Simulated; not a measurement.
Fm29+, 71 electrons, occupied as [Xe] 4f14 5d3. Method: Dirac Kohn-Sham, LB94 model potential, spin-unpolarised, spherical densities, finite nucleus; open shells fill j = l - 1/2 first; Fermi nuclear charge, rms radius 5.89 fm (estimated from 0.836 A^(1/3) + 0.57 fm); computed with a radial shooting solver on a logarithmic mesh with Libxc functionals. Some entries of the table are withheld. Estimate them.

orbital  occ.  eigenvalue (eV)  r(max) (bohr)
1s1/2       2        -143399.4       0.006915
2s1/2       2        -28371.72        0.04248
2p1/2       2        -27530.13            (1)
2p3/2       4        -21641.75            (2)
3s1/2       2        -7966.691         0.1206
3p1/2       2        -7568.027         0.1108
3p3/2       4        -6180.406         0.1305
3d3/2       4        -5545.760        0.09963
3d5/2       6        -5278.670         0.1048
4s1/2       2        -2710.605         0.2668
4p1/2       2        -2523.899         0.2616
4p3/2       4        -2144.237         0.2987
4d3/2       4        -1846.422         0.2849
4d5/2       6        -1778.314         0.2951
4f5/2       6              (3)         0.2445
4f7/2       8              (4)         0.2490
5s1/2       2        -1198.758         0.5308
5p1/2       2        -1117.883            (5)
5p3/2       4        -1001.919            (6)
5d3/2       3        -876.7812         0.6228
5d5/2       0        -856.6200         0.6403
6s1/2       0        -683.7109         0.9440
6p1/2       0        -645.6057         0.9698
6p3/2       0        -595.7681          1.058

Answer. 
(1) 2p1/2 r(max) (bohr): 0.02944
(2) 2p3/2 r(max) (bohr): 0.03951
(3) 4f5/2 eigenvalue (eV): -1387.978
(4) 4f7/2 eigenvalue (eV): -1368.614
(5) 5p1/2 r(max) (bohr): 0.5382
(6) 5p3/2 r(max) (bohr): 0.6029

Time and hardware: the calculation behind this needed 0.16 s on one thread (processor not recorded).
